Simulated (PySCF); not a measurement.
Isomers of C3H7B. Isolated molecules, 0 K electronic values unless said otherwise. One relaxed conformer stands for each flexible species; it need not be the lowest. Strings in code marks are SMILES.

All values below come from PBE-D3(BJ)/def2-TZVP (PySCF 2.14.0). Delta-SCF ions had no search for a lower state. Excitations are Tamm–Dancoff values on a coarser integration grid. The basis has no diffuse functions, so Rydberg states are missing or too high.

```tsv
species	brightest of the four lowest singlets (TDA) (eV)	T1 excitation (TDA) (eV)	vertical ionisation energy (Delta-SCF) (eV)
`BCC=C`	–	3.65	9.35
`[H]/B=C/CC`	___	2.39	8.48
`BC(=C)C`	5.34	3.23	___
`B=C(C)C`	5.99	2.11	8.05
`C[C@@H]1BC1`	–	3.07	9.22
`C(=C\B)/C`	5.77	3.46	10.11
`B/C=C\C`	5.51	3.29	–
`BC1CC1`	___	___	___
```

Question: What belongs in the gaps?

Answer: 
- `[H]/B=C/CC`, brightest of the four lowest singlets (TDA) (eV): 5.82
- `BC(=C)C`, vertical ionisation energy (Delta-SCF) (eV): 10.06
- `BC1CC1`, brightest of the four lowest singlets (TDA) (eV): 6.20
- `BC1CC1`, T1 excitation (TDA) (eV): 4.69
- `BC1CC1`, vertical ionisation energy (Delta-SCF) (eV): 10.23
